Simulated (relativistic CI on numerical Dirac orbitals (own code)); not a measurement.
## What each ingredient does to the levels of No XCI

Base calculation: Dirac-Coulomb-Breit CI, separate exchange-only KLI orbitals for each configuration, model QED, unscaled Slater integrals.

Configuration list (outside the closed core [Ne]): 3s², 3s3p, 3p², 3s3d, 3d², 3p3d, 3p4s, 3s4s, 3d4s, 3s4p, 3s4d, 3s4f, 3s5s, 3s5p, 4s², 3s5d, 3s5f, 3s5g, 3s6s, 3s6p, 3s6d. Levels of other configurations are missing.

Variants: (1) QED terms removed; (2) one mean potential for all configurations. Shifts of the energy above 3s² ¹S0, in eV, for the lowest level and the first level of each name with at least 55 % of one term (blank where a level changes its place among those of its configuration and J or its character, or is not in the variant):

```
    Level     Base    Δ(1)   Δ(2)
  3s² ¹S0     0.00    0.00   0.00
3s3p ³P°0   241.78  +14.37  +0.30
3s3p ³P°1   267.44  +14.38  +0.30
  3p² ³P0   570.71  +28.75  +0.64
3s3p ³P°2  2063.76  +14.46  +0.29
3s3p ¹P°1  2120.06  +14.54  +0.29
  3p² ³P1  2368.57  +28.58  +0.58
 3s3d ³D1  2384.12  +19.05  -0.30
3p3d ³F°2  2640.69  +33.17  +0.06
 3s3d ³D3  2745.65  +17.85  -0.31
 3s3d ¹D2  2771.11  +17.97  -0.31
  3p² ³P2  4200.21  +29.15  +0.55
  3p² ¹S0  4230.63  +29.17  +0.55
3p3d ³P°1  4502.02  +33.30   0.00
3p3d ³P°0  4502.26  +33.30  +0.01
  3d² ³F2  4790.36  +37.45  -0.43
3p3d ³F°4  4831.42  +32.55  -0.02
  3d² ³P0  4832.78  +37.44  -0.39
3p3d ³D°3  4874.28  +32.56  -0.04
3p3d ¹P°1  4894.20  +32.55  -0.03
  3d² ³F3  5146.02  +36.70  -0.49
  3d² ¹G4  5167.28  +36.70  -0.48
```

At this charge energies of transitions that change n are usually good to better than 1 %, and those within a shell (Δn = 0) to a few per cent.

Ionisation energy from the two ground configurations alone: base 15628.6 eV; QED terms removed 15647.1 eV. The NIST ASD value (theoretical) is 15600 eV.

LS names give the leading component of a level, which can be under half, so a name can repeat, a term be missing and a line seem to break the LS rules.

Cost: 3 timed runs behind this took 0.43 to 1.2 s of wall time each, on one thread (processor not recorded).
